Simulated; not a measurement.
The gradient vanishes at this geometry of C2H6AlN (point group Cs).

```xyz
10

C     -0.5495    -0.4834     0.1521
C      0.1181     0.6618    -0.1520
Al     2.0214     0.6032    -0.3077
N     -1.8942    -0.6326     0.3028
H     -0.0036    -1.4136     0.3024
H     -0.4952     1.5533    -0.2893
H      2.8887     1.8797    -0.6580
H      2.7216    -0.8001    -0.0696
H     -2.2976    -1.5222     0.5298
H     -2.5095     0.1542     0.1897
```
Charge 0, spin multiplicity 1.

Question: Is this stationary point a minimum or a saddle point for frozen-core MP2/def2-TZVP, restricted? Give the evidence from the Hessian.

Answer: First-order saddle, 290i cm⁻¹. Modes (cm⁻¹): 290i, 146, 162, 270, 415, 520 (the lowest ones). The lowest imaginary mode moves mainly H9, H10. Stepping along it and relaxing lowers the energy by 0.008 eV: the bonds are kept (that point against this one: another conformation, C–C–N–H torsions 15/162° against 0/180°), and the point group is then C1 (minimum). Another start of this set ends 0.79 eV lower than the final point (C=C[NH][AlH2]; Cs). The multiplicity was held at 1; other spin states were not compared, and one may lie lower.
